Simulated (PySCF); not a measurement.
A side-by-side comparison of computed properties.

First species: C5H7NO.
Atom-mapped SMILES: `[CH2:1]=[C:2]([C:3]#[N:4])[O:5][CH2:6][CH3:7]` (hydrogens: H8, H9 on C1; H10, H11 on C6; H12, H13, H14 on C7)

Second species: C₂H₆F₃PSi.
Geometry (GFN2-xTB, Å), atoms numbered from 1 in this order:
```
atom  x, y, z in Å
F1    -1.7809   -0.0680    1.5151
C2    -1.9103   -0.1267    0.1774
F3    -2.2748    1.1067   -0.2142
F4    -2.9749   -0.9165   -0.0553
C5    -0.6632   -0.5973   -0.4960
Si6    0.7643    0.6241   -0.1270
P7     2.4995   -0.1714   -1.2983
H8    -0.8630   -0.6600   -1.5651
H9    -0.4503   -1.6026   -0.1344
H10    0.9423    0.6954    1.3265
H11    0.4006    1.9387   -0.6581
H12    2.9405   -1.0474   -0.3205
H13    3.3657    0.8254   -0.8904
```

Levels: PBE0/def2-SVPD for dipole moment, HOMO energy, LUMO energy, HOMO–LUMO gap, static isotropic polarisability and electronic spatial extent ⟨r²⟩ about the centre of nuclear charge; TDDFT PBE0/def2-SVPD for lowest singlet excitation; TDA PBE0/def2-SVPD for lowest triplet excitation (Tamm–Dancoff); GFN2-xTB for rotational constant A and rotational constant C. Geometries: GFN2-xTB. Each structure is a single optimised conformer of the isolated species, non-relativistic unless stated. Electronic properties by PySCF.

Dipoles, sizes and rotational constants follow the conformer. The torsions of the flexible species, by atom-mapped SMILES:
- `[CH2:1]=[C:2]([C:3]#[N:4])[O:5][CH2:6][CH3:7]`: C1–C2–O5–C6 180°, C2–O5–C6–C7 180°
- `[F:1][C:2]([F:3])([F:4])[CH2:5][SiH2:6][PH2:7]`: F1–C2–C5–Si6 -61°, C2–C5–Si6–P7 -177°, H–P7–Si6–C5 -87°, H–P7–Si6–C5 180°

| property | column X | column Y |
| --- | --- | --- |
| dipole moment | 2.33 D | 2.70 D |
| HOMO energy | -7.84 eV | -7.30 eV |
| LUMO energy | 0.02 eV | -1.34 eV |
| HOMO–LUMO gap | 7.86 eV | 5.96 eV |
| lowest singlet excitation | 6.59 eV | 5.56 eV |
| lowest triplet excitation (Tamm–Dancoff) | 5.66 eV | 3.25 eV |
| static isotropic polarisability | 81.0 au | 70.8 au |
| electronic spatial extent ⟨r²⟩ about the centre of nuclear charge | 1493 bohr² | 881 bohr² |
| rotational constant A | 4.205 GHz | 4.453 GHz |
| rotational constant C | 0.723 GHz | 1.331 GHz |

(1) Which column belongs to which species?

(2) How does each property change from the first species to the second?

Answers

(1) Column X is the second species and column Y the first. The first has 14 atoms and 52 electrons, the second 13 and 74.

(2) dipole moment -0.37 D; HOMO energy -0.54 eV; LUMO energy +1.36 eV; HOMO–LUMO gap +1.90 eV; lowest singlet excitation +1.03 eV; lowest triplet excitation (Tamm–Dancoff) +2.41 eV; static isotropic polarisability +10.2 au; electronic spatial extent ⟨r²⟩ about the centre of nuclear charge +612 bohr²; rotational constant A -0.248 GHz; rotational constant C -0.608 GHz.

On the first: S1 lies 0.40 eV below the HOMO–LUMO gap; its leading configuration is HOMO→LUMO, weight 0.95. No computed singlet falls in the visible range (750 to 380 nm, 1.65 to 3.26 eV); S1 lies 2.30 eV above its blue end.

On the second: No computed singlet falls in the visible range (750 to 380 nm, 1.65 to 3.26 eV); S1 lies 3.33 eV above its blue end. The vertical singlet–triplet gap S1 − T1 is 0.93 eV (TDDFT singlet less Tamm–Dancoff triplet; S1: HOMO→LUMO+1, weight 0.73; T1: HOMO→LUMO, weight 0.75).

Cost: of two timed runs behind this (TDDFT PBE0/def2-SVPD; inputs of 13 to 14 atoms), the shorter needed 22 s of wall time and the longer 41 s, on one thread of Intel Xeon 6975P-C or Intel Xeon Platinum 8375C. The hosts were shared with other jobs, which can slow a run.
